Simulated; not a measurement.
Input:

Input:
```yaml
crystal:
  periodic: [false, false, false]
  atoms:
    - {symbol: Sb, position_ang: [0.00343563, -0.00004988, 0.25533134]}
    - {symbol: F, position_ang: [-1.37945032, -1.00852517, -0.46401559]}
    - {symbol: F, position_ang: [-0.19341695, 1.69352816, -0.47944651]}
    - {symbol: F, position_ang: [1.55339872, -0.68472034, -0.50341548]}
basis:
  gaussian:
    orbitals: def2-TZVPD
hamiltonian:
  xc: {name: r2SCAN0}
total_charge: 1
magnetization: {spin_polarized: true, initial_magnetization: 1}
output: {forces: true}
```

Problem. Predict the final energy.

Solution. -539.48430 Eh (r2SCAN0/def2-TZVPD). The basis has 176 functions.
